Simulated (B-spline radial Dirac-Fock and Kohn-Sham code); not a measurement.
# Energy-loss ionisation edge O6 of Lv

System: neutral livermorium, configuration [Rn] 5f14 6d10 7s2 7p4 (predicted ground configuration). Calculated with an atomic code on a B-spline grid, using the first Born approximation with generalised oscillator strengths from a Dirac-Hartree-Slater potential (longitudinal and transverse terms; continuum final states only, so no white lines or fine structure). The edge is taken at 142.0 eV (orbital energy of the model).

The run's input, task.json:

```json
{"items": [{
  "Z": 116,
  "q": 0,
  "cfg": [[1, 0, 2], [2, 0, 2], [2, 1, 6], [3, 0, 2], [3, 1, 6], [3, 2, 10], [4, 0, 2], [4, 1, 6], [4, 2, 10], [4, 3, 14], [5, 0, 2], [5, 1, 6], [5, 2, 10], [5, 3, 14], [6, 0, 2], [6, 1, 6], [6, 2, 10], [7, 0, 2], [7, 1, 4]],
  "A": 293,
  "rrms": 6.1226,
  "do": "eels",
  "beams": [[60, 5], [60, 20], [60, 100], [80, 5], [80, 10], [80, 50], [100, 100], [120, 10], [120, 100], [200, 10], [200, 20], [300, 10], [300, 20], [300, 50]]
}]}
```

Command: `python xray2_run.py task.json out`

Partial cross sections σ(β, Δ) in barn, integrated over a window Δ above the edge and up to the collection semi-angle β, for parallel illumination:

```
E₀ (kV)  β (mrad)  Δ = 25 eV  Δ = 50 eV  Δ = 100 eV  Δ = 200 eV  Δ = 300 eV
     60         5       2340      30600       95300      101000      102000
     60        20       5310      62400      201000      218000      220000
     60       100       7610      75400      248000      278000      287000
     80         5       2220      29300       92400       98600       99000
     80        10       3300      42400      136000      146000      147000
     80        50       6040      61500      202000      225000      231000
    100       100       5310      53800      177000      198000      204000
    120        10       2890      36600      118000      127000      128000
    120       100       4720      48200      158000      177000      183000
    200        10       2520      31000      100000      109000      110000
    200        20       3240      35400      116000      127000      130000
    300        10          ?          ?           ?           ?           ?
    300        20       2810      30500      100000      111000      113000
    300        50       2920      30900      102000      114000      117000
```

Question: Give the row for 300 kV and 10 mrad.

Answer: 2340 b for 25 eV, 27900 b for 50 eV, 90900 b for 100 eV, 98900 b for 200 eV, 99900 b for 300 eV.
